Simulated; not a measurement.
Consider the substitution at a C–Zn bond: `N=[C](F)[Zn][F]` + H₂S → `N=C(F)S` + `[F][ZnH]`.

Computed with an electronic-structure code on PBE0-D4/def2-TZVP structures; ΔE is electronic, products minus reactants. CCSD(T)/CBS is the MP2 limit (def2-TZVPP, def2-QZVPP) plus CCSD(T) − MP2 in def2-TZVPP, frozen cores. This one scheme is used for every species. Scalar relativity is left out up to krypton. Each species was taken in one conformer, which may not be the lowest.

```tsv
species	CCSD(T)/CBS(def2) energy (Eh)
`N=[C](F)[Zn][F]`	-2071.32641
H₂S	-398.97279
`N=C(F)S`	-591.49692
`[F][ZnH]`	-1878.79355
```

**Question.** Work out ΔE.

**Answer.** ΔE = (-591.49692) + (-1878.79355) − (-2071.32641) − (-398.97279) = 0.00873 Eh = +22.9 kJ/mol.

Largest T1 diagnostic among the species: 0.018.

Leaving LDA and LC-ωPBE aside and taking each functional with its dispersion term where it has one, the values, not all of them listed here, spread over 13.0 kJ/mol, from B97M-V to B2PLYP. LDA lies −8.7 kJ/mol from PBE without D4.

Wall times of runs on species here (3 to 6 atoms): PBE0-D4/def2-TZVPP single point (4 runs), 0.25 to 2.4 s each; PBE0-D4/def2-TZVP vibrational analysis (4 runs), 2.9 to 79 s each. They ran on 2 to 4 threads of AMD EPYC 7R13 or Arm Neoverse V1 (where recorded). Some hosts were shared, and the program was a development build.
